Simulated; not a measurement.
cis-Co(H2O)2(tfac)2 (C₁₀H₁₂CoF₆O₆). Total charge 0; quartet. Geometry PBE-D4/def2-SVP; atoms count from 1.

```xyz
35

C     1.391   -1.072   -0.923
C     1.207   -2.006   -2.096
C     1.973   -1.583    0.273
C     2.165   -0.830    1.438
C     2.885   -1.472    2.636
C    -1.945    1.634   -1.185
C    -2.623    2.358   -2.324
C    -2.435    0.365   -0.770
C    -1.907   -0.374    0.301
C    -2.465   -1.787    0.558
Co    0.429    1.275    0.500
F     4.075   -0.865    2.847
F     3.121   -2.792    2.467
F     2.145   -1.324    3.757
F    -1.549   -2.705    0.146
F    -3.615   -2.038   -0.108
F    -2.689   -1.994    1.868
O     1.587    2.905   -0.400
O     0.163    2.261    2.443
O     0.972    0.125   -1.074
O     1.828    0.385    1.646
O    -0.940    2.221   -0.655
O    -0.959   -0.059    1.093
H     0.759    3.220   -0.833
H     2.016    2.387   -1.111
H     0.928    1.751    2.798
H    -0.602    1.740    2.764
H     1.209   -1.433   -3.042
H     0.209   -2.485   -1.993
H     1.965   -2.810   -2.129
H     2.314   -2.625    0.278
H    -1.901    2.481   -3.159
H    -2.907    3.379   -1.997
H    -3.519    1.830   -2.698
H    -3.286   -0.063   -1.313
```

Single mean-field runs in def2-TZVP are fitted with def2-universal-jkfit.

Estimate the Mulliken populations of the heavy atoms from the PBE0/def2-TZVP orbitals of the program.


```csv
atom,charge (e),spin (α − β),d electrons
C1,0.39,0.00,–
C2,-0.40,0.00,–
C3,-0.39,0.01,–
C4,0.31,0.00,–
C5,0.43,0.00,–
C6,0.43,0.00,–
C7,-0.41,0.00,–
C8,-0.42,0.01,–
C9,0.28,0.00,–
C10,0.45,0.00,–
Co11,0.62,2.76,7.43
F12,-0.15,0.00,–
F13,-0.16,0.00,–
F14,-0.16,0.00,–
F15,-0.16,0.00,–
F16,-0.16,0.00,–
F17,-0.15,0.00,–
O18,-0.56,0.02,–
O19,-0.56,0.02,–
O20,-0.45,0.04,–
O21,-0.48,0.04,–
O22,-0.48,0.04,–
O23,-0.44,0.04,–
```
Mulliken values depend strongly on the basis.

Where does the spin sit?

Summed by element: C 0.04, Co 2.76, F 0.00, O 0.20, H 0.00, of 3 unpaired in all. Largest on single atoms: Co11 2.76, O20 0.04, O21 0.04.

And the Mayer bond orders between heavy atoms (over 0.3)?

Co11–O18 0.32 (2.19 Å); Co11–O19 0.32 (2.19 Å); Co11–O20 0.39 (2.02 Å); Co11–O21 0.40 (2.01 Å); Co11–O22 0.39 (2.03 Å); Co11–O23 0.39 (2.01 Å); C1–C2 0.99 (1.51 Å); C1–C3 1.25 (1.43 Å); C1–O20 1.48 (1.28 Å); C3–C4 1.43 (1.40 Å); C4–C5 1.02 (1.54 Å); C4–O21 1.41 (1.28 Å); C5–F12 1.15 (1.35 Å); C5–F13 1.14 (1.35 Å); C5–F14 1.15 (1.35 Å); C6–C7 0.97 (1.51 Å); C6–C8 1.29 (1.42 Å); C6–O22 1.46 (1.28 Å); C8–C9 1.42 (1.40 Å); C9–C10 1.01 (1.54 Å); C9–O23 1.45 (1.28 Å); C10–F15 1.13 (1.36 Å); C10–F16 1.13 (1.35 Å); C10–F17 1.16 (1.34 Å).
